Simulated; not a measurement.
Rn4+, configuration [Hg] 6p2 (the NIST ground configuration). Method: Dirac Kohn-Sham, BP86, spin-unpolarised, spherical densities, finite nucleus; open shells are shared between the two j in proportion to 2j + 1; Fermi nuclear charge, rms radius 5.6915 fm; computed with a radial shooting solver on a logarithmic mesh with Libxc functionals.

Normalised radial functions P(r) = r R(r) (large component), r in bohr:

r	5d5/2	6s1/2	6d5/2
0.001701	0.0000	0.0691	0.0000
0.002306	0.0001	0.0819	0.0000
0.00315	0.0003	0.0949	0.0001
0.004269	0.0006	0.1053	0.0002
0.005786	0.0014	0.1102	0.0005
0.007841	0.0032	0.1044	0.0012
0.01071	0.0074	0.0813	0.0028
0.01452	0.0162	0.0365	0.0061
0.01968	0.0343	-0.0305	0.0129
0.02688	0.0701	-0.1092	0.0263
0.03643	0.1314	-0.1630	0.0493
0.04937	0.2237	-0.1465	0.0840
0.06692	0.3327	-0.0276	0.1247
0.09142	0.4035	0.1544	0.1508
0.1239	0.3311	0.2358	0.1227
0.1679	0.0431	0.0730	0.0135
0.2294	-0.3782	-0.2425	-0.1440
0.3109	-0.5867	-0.3039	-0.2160
0.4213	-0.2959	0.0738	-0.0939
0.571	0.3910	0.4737	0.1700
0.7801	0.9930	0.2980	0.3534
1.057	1.0717	-0.3727	0.2423
1.433	0.7298	-0.8732	-0.1321
1.958	0.3175	-0.8037	-0.5468
2.653	0.0860	-0.4085	-0.6974
3.595	0.0122	-0.1101	-0.5093
4.873	0.0007	-0.0137	-0.2171
6.657	0.0000	-0.0006	-0.0457
9.022	0.0000	0.0000	-0.0041

5d5/2: eigenvalue -87.512 eV, 2 radial nodes at r = 0.174, 0.485 bohr, <r> = 1.08 bohr, 90 % of the charge inside 1.59 bohr. 6s1/2: eigenvalue -61.951 eV, 5 radial nodes at r = 0.0173, 0.0703, 0.181, 0.403, 0.903 bohr, <r> = 1.75 bohr, 90 % of the charge inside 2.47 bohr. 6d5/2 (empty): eigenvalue -26.515 eV, 3 radial nodes at r = 0.173, 0.473, 1.30 bohr, <r> = 2.84 bohr, 90 % of the charge inside 4.07 bohr.

The calculation behind this took 0.18 s (wall time) on one thread of Arm Neoverse V2. The host was shared, so the time is rough.
